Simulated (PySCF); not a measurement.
# A survey of ²⁹Si NMR shifts

Theoretical values (PySCF): σ from GIAO-PBE0/pcSseg-1, geometry from GFN2-xTB. One computed conformer, gas phase, relativity neglected, rapidly exchanging positions averaged.

Shieldings were converted by a linear fit to measured shifts: ²⁹Si: δ = 279.94 − 0.822σ (rms 8.9 ppm, 72 shifts, 25.8 ppm with the 6 outliers that the fit left out vs TMS, solution or neat liquid). Occasional misses reach two or three times the rms, and more in compound classes unlike the fitted ones.

**Question.** Give the ²⁹Si shifts of `FC(F)(F)O[C@H]1COCC[SiH2]1`, `[SiH3]C[C@@H]1CN[SiH2]N1`, `CO[C@@H](F)[SiH2][SiH2]C(C)=O`, `C[C@@H]1CO[SiH2]O[C@@H]1C(F)(F)F`, `C=CCNN(C)[SiH](C)C`, `C[C@@H](CC(F)=C(F)F)O[SiH2]O`.

**Answer.** 
| compound | environment | δ (ppm) |
| --- | --- | --- |
| FC(F)(F)O[C@H]1COCC[SiH2]1 | silicon bonded to 2 C, 2 H, in a 6-membered ring | -44.2 |
| [SiH3:1][CH2:2][C@@H:3]1[CH2:4][NH:5][SiH2:6][NH:7]1 | Si6: silicon bonded to 2 N, 2 H, in a 5-membered ring | -26.7 |
| [SiH3:1][CH2:2][C@@H:3]1[CH2:4][NH:5][SiH2:6][NH:7]1 | Si1: silicon bonded to C, 3 H | -78.9 |
| [CH3:1][O:2][C@@H:3]([F:4])[SiH2:5][SiH2:6][C:7]([CH3:8])=[O:9] | Si5: silicon bonded to C, Si, 2 H | -62.7 |
| [CH3:1][O:2][C@@H:3]([F:4])[SiH2:5][SiH2:6][C:7]([CH3:8])=[O:9] | Si6: silicon bonded to C, Si, 2 H | -82.5 |
| C[C@@H]1CO[SiH2]O[C@@H]1C(F)(F)F | silicon bonded to 2 O, 2 H, in a 6-membered ring | -33.0 |
| C=CCNN(C)[SiH](C)C | silicon bonded to 2 C, N, H | -21.5 |
| C[C@@H](CC(F)=C(F)F)O[SiH2]O | silicon bonded to 2 O, 2 H | -33.1 |

**Question.** Order these by ²⁹Si shift, lowest first.
A. C=CN([SiH3])NC(C)(C)C
B. C[C@@H]1CO[SiH2]O[C@@H]1C(F)(F)F
C. C[SiH](C)NN1CCCC1

**Answer.** A (-44.0 ppm, silicon bonded to N, 3 H), B (-33.0 ppm, silicon bonded to 2 O, 2 H, in a 6-membered ring), C (-22.1 ppm, silicon bonded to 2 C, N, H).

Timing: 9 timed runs behind this (PBE0/pcSseg-1 NMR shielding; inputs of 19 to 25 atoms) took 54 s to 3 min of wall time each (median 62 s), on one thread of Arm Neoverse N1 or Arm Neoverse V1 (where recorded). Some hosts were shared with other jobs, which can slow a run.
